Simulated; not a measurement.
Values are calculated unless marked as measured or tabulated.
Q: All-electron atom: Po LV in [Ar] 3d10 4s2 (the NIST ground configuration). Level of theory: Dirac Kohn-Sham, BLYP, spin-unpolarised, spherical densities, finite nucleus; Fermi nuclear charge, rms radius 5.5628 fm (a radial shooting solver on a logarithmic mesh with Libxc functionals). Some entries of the table are withheld. Estimate them.

| orbital | occ. | eigenvalue (hartree) | <r> (bohr) |
|---|---|---|---|
| 1s1/2 | 2 | -3533.206 | 0.01554 |
| 2s1/2 | 2 | -728.3393 | 0.06454 |
| 2p1/2 | 2 | -705.3501 | (1) |
| 2p3/2 | 4 | -614.6214 | (2) |
| 3s1/2 | 2 | -255.5185 | 0.1650 |
| 3p1/2 | 2 | (3) | (4) |
| 3p3/2 | 4 | (5) | (6) |
| 3d3/2 | 4 | (7) | 0.1476 |
| 3d5/2 | 6 | (8) | 0.1522 |
| 4s1/2 | 2 | -126.1891 | 0.3258 |
| 4p1/2 | 0 | (9) | 0.3204 |
| 4p3/2 | 0 | (10) | 0.3420 |
| 5s1/2 | 0 | -75.57193 | 0.5477 |

A: 
(1) 2p1/2 <r> (bohr): 0.05278
(2) 2p3/2 <r> (bohr): 0.06190
(3) 3p1/2 eigenvalue (hartree): -245.3516
(4) 3p1/2 <r> (bohr): 0.1554
(5) 3p3/2 eigenvalue (hartree): -224.0396
(6) 3p3/2 <r> (bohr): 0.1708
(7) 3d3/2 eigenvalue (hartree): -207.8490
(8) 3d5/2 eigenvalue (hartree): -203.2663
(9) 4p1/2 eigenvalue (hartree): -121.7615
(10) 4p3/2 eigenvalue (hartree): -114.3671

The run behind this took 0.08 s on one thread (processor not recorded).
